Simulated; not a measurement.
Minus the highest occupied eigenvalue as an estimate of the ionisation energy, Br to Br19+. The LB94 potential has the -1/r tail that LDA and GGA lack but no energy functional. All-electron calculation, non-relativistic Kohn-Sham, LB94 model potential, spin-polarised, spherical densities, point nucleus; open shells are filled with parallel spins first. Program: a radial shooting solver on a logarithmic mesh with Libxc functionals.

| species | configuration | HOMO | -e(HOMO) (eV) | <r> (bohr) | IE, NIST (eV) | kind |
|---|---|---|---|---|---|---|
| Br | [Ar] 3d10 4s2 4p5 | 4p down | 12.561 | 2.07 | 11.814 | exp. |
| Br+ | [Ar] 3d10 4s2 4p4 | 4p down | 22.725 | 1.93 | 21.591 | exp. |
| Br2+ | [Ar] 3d10 4s2 4p3 | 4p up | 34.796 | 1.85 | 34.87 | exp. |
| Br3+ | [Ar] 3d10 4s2 4p2 | 4p up | 46.969 | 1.76 | 47.78 | exp. |
| Br4+ | [Ar] 3d10 4s2 4p1 | 4p up | 60.049 | 1.67 | 59.60 | exp. |
| Br5+ | [Ar] 3d10 4s2 | 4s | 89.289 | 1.46 | 87.39 | exp. |
| Br6+ | [Ar] 3d10 4s1 | 4s up | 105.49 | 1.42 | 103.0 | semi-emp. |
| Br7+ | [Ar] 3d10 | 3d | 192.22 | 0.574 | 192.6 | exp. |
| Br8+ | [Ar] 3d9 | 3d down | 226.74 | 0.556 | 224 | theory |
| Br9+ | [Ar] 3d8 | 3d down | 263.01 | 0.540 | 261 | theory |
| Br10+ | [Ar] 3d7 | 3d down | 300.96 | 0.525 | 301 | theory |
| Br11+ | [Ar] 3d6 | 3d down | 340.48 | 0.511 | 338 | theory |
| Br12+ | [Ar] 3d5 | 3d up | 390.32 | 0.495 | 393 | theory |
| Br13+ | [Ar] 3d4 | 3d up | 433.95 | 0.483 | 436 | theory |
| Br14+ | [Ar] 3d3 | 3d up | 479.11 | 0.472 | 481 | theory |
| Br15+ | [Ar] 3d2 | 3d up | 525.75 | 0.461 | 530 | theory |
| Br16+ | [Ar] 3d1 | 3d up | 573.81 | 0.451 | 577 | theory |
| Br17+ | [Ar] | 3p | 712.16 | 0.488 | 716 | semi-emp. |
| Br18+ | [Ne] 3s2 3p5 | 3p down | 758.04 | 0.482 | 761 | semi-emp. |
| Br19+ | [Ne] 3s2 3p4 | 3p down | 804.63 | 0.475 | 810 | semi-emp. |

Reference values: NIST Atomic Spectra Database (exp. = measured, semi-emp. = semi-empirical, theory = theoretical value adopted there). Open shells are spherical and high-spin; term and fine-structure splittings are not resolved.

Timing: 20 timed runs behind this took 0.06 to 2.4 s of wall time each (median 0.08 s), on one thread (processor not recorded).
